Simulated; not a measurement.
Calculated with an electronic-structure code (gas phase, PBE0-D4/def2-TZVP geometries, no zero-point term in ΔE). CCSD(T)/CBS is the MP2 limit (def2-TZVPP, def2-QZVPP) plus CCSD(T) − MP2 in def2-TZVPP, frozen cores. DFT in def2-TZVPP. B3LYP here is the variant with VWN-RPA as its local correlation; programs differ in this. For Ge outer-core shells are correlated without core-valence functions, which leaves a few kJ/mol of doubt a bond. Scalar relativity is left out up to krypton. Each species was taken in one conformer, which may not be the lowest.

`N[CH]([SiH3])[GeH3]` + `C=NC(F)[SiH2]N` → `C=N[CH](F)[GeH3]` + `N[SiH2]C(N)[SiH3]`  (redistribution)

`N[CH]([SiH3])[GeH3]`:

Z-matrix (Å, degrees):
```
C
Si 1 1.879
Ge 1 1.971 2 110.1
N 1 1.460 2 109.6 3 119.3
H 1 1.103 2 107.7 3 -115.3
H 2 1.488 1 109.7 3 67.4
H 2 1.486 1 111.1 3 -53.6
H 2 1.491 1 109.4 3 -173.4
H 3 1.536 1 110.7 2 52.6
H 3 1.539 1 110.3 2 -69.1
H 3 1.542 1 107.9 2 171.9
H 4 1.013 1 111.9 2 179.2
H 4 1.013 1 111.6 2 58.7
```

`C=NC(F)[SiH2]N`:

Z-matrix (Å, degrees):
```
C
N 1 1.401
Si 1 1.922 2 108.5
F 1 1.406 2 114.3 3 120.9
H 1 1.097 2 108.6 3 -120.3
C 2 1.262 1 121.6 3 -112.2
N 3 1.709 1 113.6 2 56.5
H 3 1.484 1 106.4 2 175.7
H 3 1.483 1 106.7 2 -64.8
H 6 1.092 2 123.4 1 -2.8
H 6 1.088 2 118.4 1 177.9
H 7 1.006 3 120.3 1 77.3
H 7 1.007 3 120.7 1 -69.9
```

`C=N[CH](F)[GeH3]`:

Cartesian coordinates in Å:
```
C -1.491 0.297 1.227
N -0.887 -0.671 0.691
C -0.345 -0.513 -0.608
F -0.333 -1.741 -1.241
Ge 1.542 0.128 -0.476
H -1.871 0.186 2.241
H -1.659 1.262 0.730
H -0.935 0.163 -1.243
H 2.330 -0.828 0.426
H 2.148 0.179 -1.885
H 1.503 1.538 0.138
```

`N[SiH2]C(N)[SiH3]`:

```xyz
15

N    -2.563   -0.195   -0.708
Si   -1.272    0.388    0.261
C     0.408   -0.402   -0.072
N     0.775   -0.052   -1.459
Si    1.746    0.021    1.186
H    -2.461   -0.187   -1.711
H    -3.081   -1.004   -0.406
H    -1.653    0.169    1.682
H    -1.086    1.842   -0.008
H     0.227   -1.484   -0.027
H     0.920    0.949   -1.543
H     1.643   -0.495   -1.735
H     3.038   -0.580    0.747
H     1.930    1.499    1.236
H     1.430   -0.469    2.557
```

| level | ΔE (kJ/mol) | difference from CCSD(T)/CBS |
| --- | --- | --- |
| r2SCAN-D4 | 19.9 | -0.7 |
| PBE0-D4 | 18.9 | -1.7 |
| ωB97X-V | 20.1 | -0.5 |
| r2SCAN | 19.8 | -0.8 |
| B3LYP | 19.2 | -1.4 |
| MP2/def2-TZVPP | 20.4 | -0.2 |
| SCS-MP2/def2-TZVPP | 19.8 | -0.8 |
| MP2/def2-QZVPP | 21.1 | 0.5 |
| SCS-MP2/def2-QZVPP | 20.4 | -0.2 |
| CCSD/CBS(def2) | 21.0 | 0.4 |
| CCSD(T)/CBS | 20.6 | 0 |

Largest T1 diagnostic among the species: 0.013.

CCSD(T)/CBS has its own doubt, a few kJ/mol and more with outer-core shells, so smaller differences from it don't rank the levels.

Wall-clock times of runs on species here (11 to 15 atoms): PBE0-D4/def2-TZVPP single point (4 runs), 1.6 to 8.5 s each on 2 to 4 threads, plus one NVIDIA H100 GPU for 2 of the runs; wB97X-V/def2-TZVPP single point (4 runs), 2.3 to 12 s each on 2 to 4 threads, plus one NVIDIA H100 GPU for 2 of the runs; MP2/def2-QZVPP single point (4 runs), 3.4 to 32 s each on 2 to 4 threads, plus one NVIDIA H100 GPU for 2 of the runs; CCSD(T)/def2-TZVPP single point (4 runs), 3.7 s to 2.9 min each on 2 to 4 threads, plus one NVIDIA H100 GPU for 2 of the runs. They ran on various AMD EPYC and Intel Xeon processors. The hosts and some GPUs were shared, and the program was a development build.
